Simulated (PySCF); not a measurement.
## [Nd(mal)]2+ at several levels of theory

Computed with PySCF 2.14.0 (density fitting, no spin-orbit coupling) at the geometry relaxed with PBE0:

```xyz
9
[Nd(mal)]2+ (singlet in the valence; each metal's 4f electrons, 3 of them, lie in its core potential, out of spins and levels)
Nd    0.0000    0.0000   -0.6035
O     1.3041    0.0000    1.0490
O    -1.3041    0.0000    1.0490
C     1.2177    0.0000    2.3472
C    -1.2177    0.0000    2.3472
C     0.0000    0.0000    3.0229
H     2.1750    0.0000    2.8912
H    -2.1750    0.0000    2.8912
H     0.0000    0.0000    4.1154
```

```tsv
level	basis	state	HOMO (eV)	gap (eV)	charge on Nd1 (e)	population of f-type functions on Nd1 (polarisation alone where 4f lies in the core)	dipole about the centre of mass (D)	largest force component (eV/Å)
PBE0	Nd lcecp-1-SVP with ECP49, O def2-SVP, C def2-SVP, H def2-SVP	singlet	-16.82	4.45	1.84	0.07	0.85	0.00
r2SCAN	the same	singlet	-16.01	3.02	1.83	0.06	0.74	0.37
PBE0	Nd lcecp-1-TZVP with ECP49, O def2-TZVP, C def2-TZVP, H def2-TZVP	singlet	-16.69	4.47	2.02	0.08	0.86	0.52
```

In the lcecp rows the 4f levels are missing from HOMO and gap, and the state counts the valence alone.

Charges are Mulliken's, which hang on the basis. The relaxation used the grid (50, 194), these runs (75, 302) or, all-electron (x2c bases, spin-free X2C Hamiltonian), (99, 590).

**Question.** What does TPSSh with Nd lcecp-1-SVP with ECP49, O def2-SVP, C def2-SVP, H def2-SVP give here?

**Answer.** state singlet, HOMO (eV) -16.21, gap (eV) 3.48, charge on Nd1 (e) 1.82, population of f-type functions on Nd1 (polarisation alone where 4f lies in the core) 0.07, dipole about the centre of mass (D) 0.68, largest force component (eV/Å) 0.49. Time: 12 s on 2 threads of Intel(R) Xeon(R) Platinum 8488C (Sapphire Rapids), with other jobs on the host, from an already converged density.

In the first row's basis the gap widens with exact exchange: 3.0 eV for r2SCAN (none); 3.5 to 4.4 eV for TPSSh, PBE0 (a fixed share).

An lcecp potential fixes the number of 4f electrons, so in runs with it no electron can move into or out of that shell.
